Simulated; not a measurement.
Sg XII, configuration [Rn] 5f9.

Method: Dirac Kohn-Sham, relativistic LDA (MacDonald-Vosko exchange, VWN5 correlation), spin-unpolarised, spherical densities, finite nucleus; open shells fill j = l - 1/2 first; Fermi nuclear charge, rms radius 5.97 fm (estimated from 0.836 A^(1/3) + 0.57 fm); computed with a radial shooting solver on a logarithmic mesh with Libxc functionals.

Energy parts (eV):
total: -1104045.22
kinetic: 1480533.10
electron-nucleus: -2954023.25
Hartree: 382552.56
exchange-correlation: -13107.63

Orbitals (lengths in bohr, moments of r in powers of bohr; r(90%) holds 90 % of the orbital's charge):
| orbital | occ. | eigenvalue (eV) | <1/r> | <r^2> | <r^4> | r(90%) |
|---|---|---|---|---|---|---|
| 1s1/2 | 2 | -163881.6 | 161.4 | 0.0001725 | 9.017e-08 | 0.0207 |
| 2s1/2 | 2 | -32607.60 | 42.39 | 0.002474 | 0.00001125 | 0.0721 |
| 2p1/2 | 2 | -31676.88 | 42.59 | 0.001634 | 6.068e-06 | 0.0614 |
| 2p3/2 | 4 | -23855.52 | 26.81 | 0.002783 | 0.00001529 | 0.0778 |
| 3s1/2 | 2 | -8750.965 | 15.10 | 0.01616 | 0.0004003 | 0.175 |
| 3p1/2 | 2 | -8309.309 | 15.06 | 0.01424 | 0.0003278 | 0.167 |
| 3p3/2 | 4 | -6438.996 | 10.85 | 0.02019 | 0.0006388 | 0.198 |
| 3d3/2 | 4 | -5751.739 | 10.76 | 0.01485 | 0.0003882 | 0.175 |
| 3d5/2 | 6 | -5408.033 | 10.05 | 0.01639 | 0.0004635 | 0.183 |
| 4s1/2 | 2 | -2559.395 | 6.470 | 0.07293 | 0.007608 | 0.364 |
| 4p1/2 | 2 | -2348.477 | 6.376 | 0.07124 | 0.007430 | 0.363 |
| 4p3/2 | 4 | -1826.274 | 4.931 | 0.09588 | 0.01330 | 0.419 |
| 4d3/2 | 4 | -1496.672 | 4.769 | 0.09184 | 0.01284 | 0.417 |
| 4d5/2 | 6 | -1406.955 | 4.517 | 0.09907 | 0.01487 | 0.432 |
| 4f5/2 | 6 | -970.9512 | 4.300 | 0.08660 | 0.01277 | 0.418 |
| 4f7/2 | 8 | -945.0384 | 4.206 | 0.08983 | 0.01368 | 0.425 |
| 5s1/2 | 2 | -770.0054 | 2.988 | 0.2864 | 0.1138 | 0.712 |
| 5p1/2 | 2 | -678.6159 | 2.883 | 0.2998 | 0.1266 | 0.732 |
| 5p3/2 | 4 | -533.0393 | 2.328 | 0.3994 | 0.2242 | 0.845 |
| 5d3/2 | 4 | -398.6638 | 2.132 | 0.4566 | 0.3038 | 0.915 |
| 5d5/2 | 6 | -376.7475 | 2.032 | 0.4920 | 0.3525 | 0.949 |
| 6s1/2 | 2 | -264.8548 | 1.376 | 1.135 | 1.761 | 1.41 |
| 6p1/2 | 2 | -231.4704 | 1.287 | 1.273 | 2.234 | 1.50 |
| 5f5/2 | 6 | -218.9213 | 1.681 | 0.6827 | 0.7430 | 1.15 |
| 5f7/2 | 3 | -214.4038 | 1.646 | 0.7078 | 0.7977 | 1.17 |
| 6p3/2 | 4 | -196.5158 | 1.078 | 1.671 | 3.814 | 1.71 |

The highest occupied level is 6p3/2 at -196.52 eV. Summed over all electrons, <r^2> = 28.46 bohr^2, which gives a Langevin (diamagnetic) susceptibility term of -22.5 x 10^-6 cm^3/mol.

Timing: the calculation behind this needed 0.19 s (wall time) on one thread (processor not recorded).
